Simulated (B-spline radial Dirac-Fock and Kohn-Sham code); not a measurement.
**7s photoionisation of Og near threshold**

System: neutral oganesson, [Rn] 5f14 6d10 7s2 7p6 (predicted ground configuration). The computed 7s threshold is 33.68 eV; without correlation, outer thresholds are uncertain by 1 to 2 eV.

The computed values come from a B-spline atomic structure program: independent-particle photoionisation in a Dirac-Hartree-Slater potential with a Latter tail, all multipoles, thresholds from Dirac-Fock ΔSCF. Interchannel coupling and autoionising resonances are not included, so magnitudes near threshold are approximate.

Question: How do σ and β run from threshold to 400 eV kinetic energy?

Answer: The cross section shows no minimum in this range. It is largest at the lowest energy, 3.53 Mb. β ranges from -0.52 (at 319.9 eV) to 0.86.

```csv
kinetic energy (eV),σ (Mb),β
1.5,3.53,0.86
1.9,3.42,0.85
2.3,3.29,0.84
2.9,3.14,0.83
3.7,2.96,0.81
4.6,2.76,0.79
5.7,2.54,0.77
7.2,2.29,0.74
9.0,2.03,0.71
11.2,1.77,0.67
14.0,1.50,0.63
17.5,1.24,0.58
21.9,0.987,0.51
27.4,0.775,0.44
34.2,0.586,0.35
42.8,0.427,0.25
53.5,0.303,0.13
66.9,0.213,0.02
83.7,0.149,-0.08
104.7,0.102,-0.18
130.9,0.0691,-0.29
163.6,0.0461,-0.38
204.6,0.0306,-0.45
255.8,0.0204,-0.50
319.9,0.0136,-0.52
400.0,0.00905,-0.52
```
